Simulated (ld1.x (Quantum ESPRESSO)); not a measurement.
Cutoff test, actinium (Ac), TM

- Element: Ac (Z = 89)
- Generator: ld1.x (Quantum ESPRESSO) 7.5
- Type: norm-conserving Troullier–Martins (Kleinman–Bylander form)
- Functional: PW91
- Relativity: scalar-relativistic
- Frozen core: [Xe] 4f14 5d10
- Valence charge: 11
- Reference configuration: 5f0 6s2 6p6 6d1 7s1 7p0 (charge +1)
- Partial waves: 6s (bound): rc 2.44 bohr; 6d (bound): rc 3.30 bohr; 5f (bound, empty): rc 1.60 bohr; 6p (bound): rc 2.22 bohr
- Local potential: the p channel
- Core correction: none

Occupied shells without a wave of their own: 7s. They enter only through the test configuration that unscreens the potential.

The pseudo-atom Hamiltonian at the reference potential is diagonalised in spherical Bessel functions j_l(qr) that vanish at 20 bohr, with q² up to the cutoff. All-electron valence levels (Ry): 6s -3.4136, 7s -0.6404, 6d -0.5505, 5f -0.4149, 6p -1.9053, 7p -0.3804.

**Question.** How do the lowest levels (Ry) of each channel move with the cutoff, and are there ghosts?

**Answer.**

```
cutoff (Ry)     s #1     s #2     d #1     d #2     f #1     p #1     p #2     p #3  Σ f·Δε (mRy)
          8  -3.3471  -0.6578  -0.5499  -0.1531  -0.1056  -1.8458  -0.3757  -0.1181         506.5
         12  -3.4015  -0.6684  -0.5505  -0.1533  -0.1089  -1.8683  -0.3773  -0.1187         251.5
         15  -3.4072  -0.6716  -0.5505  -0.1533  -0.1111  -1.8916  -0.3803  -0.1198          97.3
         21  -3.4090  -0.6731  -0.5506  -0.1533  -0.1149  -1.9027  -0.3822  -0.1205          25.4
         30  -3.4130  -0.6733  -0.5506  -0.1533  -0.1314  -1.9037  -0.3824  -0.1206          11.6
         40  -3.4134  -0.6736  -0.5506  -0.1533  -0.1976  -1.9050  -0.3826  -0.1207           2.1
         45  -3.4135  -0.6736  -0.5506  -0.1533  -0.2683  -1.9053  -0.3826  -0.1207           0.8
         55  -3.4136  -0.6736  -0.5506  -0.1533  -0.3482  -1.9053  -0.3826  -0.1207           0.5
        400  -3.4136  -0.6736  -0.5506  -0.1533  -0.4149  -1.9053  -0.3826  -0.1207           0.0
```

Result: no extra level below or beside the all-electron valence levels (s, d, f, p tested); 10 mRy is reached at 35 Ry and 1 mRy at 45 Ry.

The cutoffs count occupied waves only; the empty 5f level needs 80 Ry at the loose tolerance. The potential misses its own reference levels by up to 0.5 eV. 1 of 7 tests not solved or not reliable.

Run time: the run behind this took 5.7 s of wall time on one thread (processor not recorded).
